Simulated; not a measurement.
C6H16GeO4 (`CC[O][Ge]([O]C)([O]C)[O]CC`) at its PBE0-D4/def2-TZVP geometry, where that method's forces vanish. Charge 0, multiplicity 1.

```xyz
27

C    -0.0299   -3.6226   -0.4345
C    -0.0017   -2.1723   -0.8447
O    -0.5054   -1.3899    0.2291
Ge   -0.5388    0.3549    0.0540
O    -1.4999    0.8833   -1.3166
C    -2.8571    0.4931   -1.3777
O    -1.2021    0.8956    1.5867
C    -1.3606    2.2841    1.7994
O     1.0414    1.0376   -0.2822
C     2.0981    0.7926    0.6356
C     3.3539    1.4332    0.1016
H    -1.0498   -3.9336   -0.1999
H     0.5880   -3.7815    0.4515
H     0.3496   -4.2543   -1.2414
H     1.0233   -1.8668   -1.0930
H    -0.6100   -2.0193   -1.7457
H    -3.4320    0.8706   -0.5244
H    -2.9700   -0.5966   -1.4113
H    -3.2796    0.9128   -2.2926
H    -1.7804    2.4184    2.7980
H    -0.4052    2.8189    1.7496
H    -2.0441    2.7358    1.0714
H     2.2480   -0.2870    0.7676
H     1.8494    1.2057    1.6219
H     3.2128    2.5092   -0.0180
H     3.6138    1.0124   -0.8717
H     4.1882    1.2658    0.7872
```

Problem. What forces (eV/Å) does PBE-D4/def2-TZVPP give on these atoms? (Best estimate.)

Solution. Computed: 
```
C1   0.000 -0.031  0.007
C2   0.097 -0.113 -0.213
O3  -0.200 -0.402  0.531
Ge4  0.000  0.000  0.000
O5   0.162  0.392 -0.563
C6  -0.215 -0.080  0.023
O7  -0.218 -0.356  0.568
C8  -0.013  0.230  0.000
O9   0.217  0.391 -0.532
C10  0.170 -0.062  0.187
C11  0.027  0.013 -0.010
H12 -0.200 -0.076  0.047
H13  0.123 -0.045  0.175
H14  0.072 -0.131 -0.152
H15  0.227  0.061 -0.074
H16 -0.120  0.028 -0.213
H17 -0.153  0.072  0.177
H18 -0.055 -0.239 -0.011
H19 -0.097  0.088 -0.196
H20 -0.091  0.036  0.215
H21  0.198  0.145 -0.003
H22 -0.149  0.127 -0.146
H23  0.042 -0.238  0.047
H24 -0.042  0.079  0.230
H25 -0.015  0.217 -0.025
H26  0.064 -0.079 -0.194
H27  0.168 -0.027  0.128
```

Wall times of runs on this molecule (27 atoms): PBE0-D4/def2-TZVPP single point, 2.3 s; PBE-D4/def2-TZVPP single point, 2.5 s; PBE0-D4/def2-TZVP relaxation, 12 s. They ran on one NVIDIA H100 GPU, with 11 threads (processor not recorded). The program was a development build.
